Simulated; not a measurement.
Reactions of C6H14F2Si, SMILES `CC(C)[Si](F)(F)C(C)C`.

Isolated molecules relaxed with PBE0-D4/def2-TZVP; ΔE leaves out vibrations. CCSD(T)/CBS adds triple-zeta CCSD(T) − MP2 to the extrapolated MP2 energy (def2 sets, frozen cores). This one scheme is used for every species. def2 core potentials past Kr. For In, Zr outer-core shells are correlated without core-valence functions, which leaves a few kJ/mol of doubt a bond. One conformer a species, not always the lowest.

Q: Order these by ΔE at CCSD(T)/CBS, lowest first. (Estimate.)
A. `CC(C)[Si](F)(F)C(C)C` + `C[CH](C)[InH2]` → `CC(C)[Si](F)(C(C)C)C(C)C` + `[F][InH2]`
B. `CC(C)[Si](F)(F)C(C)C` + H₂ → `CC(C)[SiH](F)F` + `CCC`
C. `CC(C)[Si](F)(F)C(C)C` → `CC(C)F` + `CC(C)[Si]F`
D. `CC(C)[Si](F)(F)C(C)C` → `F[Si]F` + `CC(C)C(C)C`
E. `CC(C)[Si](F)(F)C(C)C` + `[NH2][Zr]([Cl])([Cl])[Cl]` → `CC(C)[NH][Zr]([Cl])([Cl])[Cl]` + `CC(C)[SiH](F)F`

A: B (-18.4 kJ/mol), E (+44.8 kJ/mol), A (+54.4 kJ/mol), D (+178.2 kJ/mol), C (+417.2 kJ/mol).

Largest T1 diagnostic: 0.016, for `[F][InH2]`.

Wall times of runs on species here: PBE0-D4/def2-TZVP vibrational analysis (10 runs), 0.15 s to 10 min each. They ran on 2 to 4 threads of various AMD EPYC, Arm Neoverse and Intel Xeon processors (where recorded), plus one NVIDIA H100 GPU for 2 of the runs. Some shared hosts and GPUs; development build.
